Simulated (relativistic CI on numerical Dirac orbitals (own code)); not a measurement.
Method of calculation: Dirac-Coulomb-Breit CI, orbitals from a KLI potential per configuration, a model potential for QED, unscaled Slater integrals (own radial code, finite nucleus).

Configurations in the expansion (outside the closed core [Ar] 3d10): 4s²4p⁶, 4s²4p⁵4d, 4s²4p⁵4f, 4s4p⁶4d, 4s4p⁶4f, 4s²4p⁵5s, 4p⁶4d4f, 4s²4p⁵5p, 4s²4p⁵5d, 4s4p⁶5s, 4s²4p⁵5f, 4s²4p⁵5g, 4s4p⁶5p, 4p⁶4f5s, 4s4p⁶5d, 4s²4p⁵6s, 4s4p⁶5f, 4s²4p⁵6p, 4s4p⁶5g, 4s²4p⁵6d, 4s²4p⁵6f, 4p⁶4d², 4p⁵4d³, 4p⁵4d²4f, 4p⁵4d²5s, 4p⁵4d²5p, 4p⁶4f², 4p⁵4d4f², 4p⁵4f³, 4p⁵4f²5s, 4p⁵4f²5p, 4p⁶4d5s, 4p⁵4d4f5s, 4p⁵4d5s², 4p⁵4d5s5p. Double excitations out of closed p, d and f shells are left out; levels of such configurations are missing from the list, as are those of other unlisted configurations, and high levels can miss mixing partners. These lack a partner that the ground configuration has and come out too high: 4s²4p⁵5d, 4s²4p⁵5f, 4s²4p⁵5g, 4s²4p⁵6s, 4s²4p⁵6p.

At this charge energies of transitions that change n are usually good to better than 1 %, and those within a shell (Δn = 0) to a few per cent.

Outline of the computed level scheme of No LXVII. Lowest level of each configuration: 4s²4p⁶ ¹S0 at 0.00 eV; 4s²4p⁵4d ³P°0 at 252.16 eV; 4s²4p⁵4f ³D1 at 667.27 eV; 4s4p⁶4d ³D1 at 1006.50 eV; 4s4p⁶4f ³F°2 at 1419.22 eV; 4s²4p⁵5s ³P°2 at 1584.02 eV; 4s²4p⁵5p ³P1 at 1676.07 eV; 4p⁶4d² ³F2 at 2019.81 eV; 4s²4p⁵5d ³P°0 at 2049.03 eV.

Some strong electric-dipole decays among the lowest 45 levels: 4s²4p⁵5s ¹P°1 → 4s²4p⁶ ¹S0 (3.0e+13 s⁻¹); 4s²4p⁵4d ³D°1 → 4s²4p⁶ ¹S0 (2.0e+13 s⁻¹); 4s²4p⁵5p ³D2 → 4s²4p⁵4d ³F°3 (1.7e+13 s⁻¹); 4s4p⁶4d ³D2 → 4s²4p⁵4d ³F°3 (1.3e+13 s⁻¹); 4s4p⁶4f ³F°3 → 4s²4p⁵4f ³G4 (1.2e+13 s⁻¹); 4s4p⁶4f ³F°4 → 4s²4p⁵4f ³G5 (1.2e+13 s⁻¹); 4s4p⁶4d ³D3 → 4s²4p⁵4d ³F°4 (1.2e+13 s⁻¹); 4s²4p⁵5p ³D3 → 4s²4p⁵4d ³F°4 (1.1e+13 s⁻¹).

LS names give the leading component of a level, which can be under half, so a name can repeat, a term be missing and a line seem to break the LS rules.

Timing: the run behind this took 4.1 s of wall time on one thread of Arm Neoverse V2. The host was shared, so the time is rough.
